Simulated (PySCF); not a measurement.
Constitutional and geometric isomers with formula C3H8Si. All species are isolated molecules in the gas phase. One relaxed conformer stands for each flexible species; it need not be the lowest. Strings in code marks are SMILES.

The numbers are results of PBE-D3(BJ)/def2-TZVP // PBE0-D3(BJ)/def2-TZVP run with PySCF 2.14.0, not measurements. All candidates: neutral, multiplicity 1. 

```json
{
 "LUMO": "-0.37 eV",
 "HOMO–LUMO gap": "6.23 eV",
 "HOMO": "-6.59 eV"
}
```

**Question.** Name which member has these values.
A. `C1C[SiH2]C1`
B. `C=[SiH]CC` (C–Si–C–C torsion 1°)
C. `CCC=[SiH2]` (C–C–C–Si torsion 118°)
D. `C[C@@H]1C[SiH2]1`

**Answer.** A, `C1C[SiH2]C1`. The others give `CCC=[SiH2]` (C–C–C–Si torsion 118°): -1.87 eV, 3.39 eV, -5.27 eV; `C[C@@H]1C[SiH2]1`: -0.49 eV, 5.11 eV, -5.60 eV; `C=[SiH]CC` (C–Si–C–C torsion 1°): -1.46 eV, 3.78 eV, -5.24 eV
